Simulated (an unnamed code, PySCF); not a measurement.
Energy difference R1 + R2 → P1, each structure at its B3LYP-D3(BJ)/def2-SVP stationary point, reached from a drawn start (curvature not checked).
R1, H9NSi3 (SMILES [SiH3]N([SiH3])[SiH3]) (charge 0, multiplicity 1):
```xyz
13

Si     0.29380     1.67021     0.47325
N      0.01621     0.02123    -0.08410
Si    -1.62264    -0.51537    -0.44884
Si     1.33183    -1.15094    -0.03998
H     -0.68019     2.57701    -0.19648
H      0.11930     1.80982     1.95097
H      1.68834     2.06750     0.13135
H     -2.38958     0.62744    -1.01918
H     -1.55753    -1.63440    -1.43017
H     -2.34664    -1.00219     0.76458
H      1.45496    -1.82020     1.29063
H      1.07790    -2.20118    -1.06564
H      2.61425    -0.44894    -0.32648
```
P1, H12N2Si3 (SMILES N.[SiH3]N([SiH3])[SiH3]) (charge 0, multiplicity 1):
```csv
atom,x (Å),y (Å),z (Å)
Si,0.0510,0.6406,0.2042
N,-0.1701,-1.0470,-0.3513
Si,-1.7509,-1.6050,-0.8467
Si,1.2054,-2.1247,-0.3956
H,-0.3406,1.5239,-0.9270
H,-0.8320,0.8255,1.3871
H,1.5026,0.6903,0.5270
H,-2.7036,-0.4649,-0.6941
H,-1.7754,-2.0542,-2.2720
H,-2.2392,-2.7448,-0.0123
H,1.8167,-2.3163,0.9547
H,0.7386,-3.4527,-0.8962
H,2.2826,-1.6283,-1.3050
N,0.5086,3.1691,1.0657
H,-0.3459,3.7287,1.0508
H,0.8612,3.1986,2.0240
H,1.1912,3.6613,0.4868
```
R2: NH3 (SMILES N), charge 0, multiplicity 1.

P less R. No zero-point or thermal terms. One arrangement of each flexible species, with no search for the lowest. P1 is a weakly bound complex of R1 and R2. No counterpoise correction: basis-set superposition makes the binding look too strong, mostly at CCSD(T) in its double-zeta basis, and can be as large as the differences between levels.

Cores are frozen in the correlated methods.

Codes used: the unnamed code with Gaussian orbitals; PySCF for the D3/D4 terms. Each number belongs to the level named beside it.

Total energies in hartree:

| structure | PBE/def2-TZVPPD | B3LYP-D3(BJ)/def2-TZVPPD | CCSD(T)/aug-cc-pV(D+d)Z |
|---|---|---|---|
| R1 | -928.198937 | -928.841505 | -927.164323 |
| P1 | -984.718128 | -985.440196 | -983.598183 |
| R2 | -56.512740 | -56.591192 | -56.425476 |

Task: Work out the reaction energy at each level in meV (1 hartree = 27211.38625 meV), and say how far PBE/def2-TZVPPD lies from CCSD(T)/aug-cc-pV(D+d)Z.

Result: 
- PBE/def2-TZVPPD: (-984.718128) − (-928.198937) − (-56.512740) = -0.006451 hartree = -175.5 meV
- B3LYP-D3(BJ)/def2-TZVPPD: (-985.440196) − (-928.841505) − (-56.591192) = -0.007499 hartree = -204.1 meV
- CCSD(T)/aug-cc-pV(D+d)Z: (-983.598183) − (-927.164323) − (-56.425476) = -0.008384 hartree = -228.1 meV
PBE/def2-TZVPPD less CCSD(T)/aug-cc-pV(D+d)Z: 52.6 meV. CCSD(T)/aug-cc-pV(D+d)Z is the level counted from, the highest shown, and no exact or measured value.
